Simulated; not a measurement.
Input:
A basis named .json is the Basis Set Exchange file of that set.

Input:
```yaml
crystal:
  periodic: [false, false, false]
  atoms:
    - {symbol: Sb, position_ang: [0.00020347, -0.00057521, 0.05360724]}
    - {symbol: H, position_ang: [-0.91134945, -1.07727245, -0.91954118]}
    - {symbol: H, position_ang: [-0.49094307, 1.33948235, -0.89520480]}
    - {symbol: H, position_ang: [1.39191538, -0.23287408, -0.91922302]}
basis:
  gaussian:
    orbitals: def2-QZVPPD.json
    fitting: {mean_field: def2-universal-jkfit, correlation: def2-QZVPPD-RIFIT.json}
magnetization: {spin_polarized: false}
correlation: {method: mp2, electrons: outside_noble_gas}
```

**Question.** Which total energy does the run end on?

**Answer.** -241.13357 Eh (RI-MP2/def2-QZVPPD). The basis has 187 functions.
